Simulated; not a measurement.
Trial structure: C3H8Si (intended: SMILES C/C=C\[SiH3]), force-field geometry of the drawing.

```xyz
12

C      1.2662    -1.0031    -0.0014
C      1.0875     0.4606    -0.2841
C     -0.0963     1.0897    -0.2168
Si    -1.6932     0.2585     0.2336
H      2.3343    -1.2791    -0.1246
H      0.9592    -1.2307     1.0411
H      0.6603    -1.6055    -0.7105
H      1.9653     1.0388    -0.5577
H     -0.1376     2.1516    -0.4370
H     -1.9793    -0.8113    -0.7337
H     -2.7825     1.2458     0.2082
H     -1.5839    -0.3155     1.5829
```
Charge 0, spin multiplicity 1.

**Question.** What does the optimisation end at, by PBE0/def2-TZVP, restricted?

**Answer.** After 7 energy evaluations the energy has fallen by 1.12 kcal/mol and the intended bonds are there. The end point (Cs): first-order saddle, 165i cm⁻¹. The lowest imaginary mode moves mainly H7, H6, H5. The symmetry of the start probably held the run here.
Pushed off the saddle, the structure relaxes by a further 1.39 kcal/mol and now the bonds are those of the previous point (now against before: another conformation, C–C–C–H torsions 0/121/122/180° against 60/180°). The end point (C1): not proven a minimum (small imaginary modes left: 12i cm⁻¹).

Final geometry:
```xyz
12

C      1.3082    -1.0108    -0.0635
C      1.0499     0.4184    -0.3915
C     -0.1149     1.0563    -0.2682
Si    -1.7057     0.3070     0.3521
H      2.0973    -1.0987     0.6903
H      0.4194    -1.5202     0.3147
H      1.6603    -1.5525    -0.9475
H      1.9123     0.9694    -0.7674
H     -0.1398     2.1059    -0.5541
H     -2.1936    -0.7809    -0.5408
H     -2.7481     1.3655     0.4065
H     -1.5542    -0.2710     1.7163
```

Bonds are judged by distance (1.2 times the sum of covalent radii, 1.32 for bridging hydrogen, 1.5 where pieces are held stiffly; atoms across a flat four-ring of two O, N, S or halogen bridges, and doubly bridged s-block atoms, are not joined).
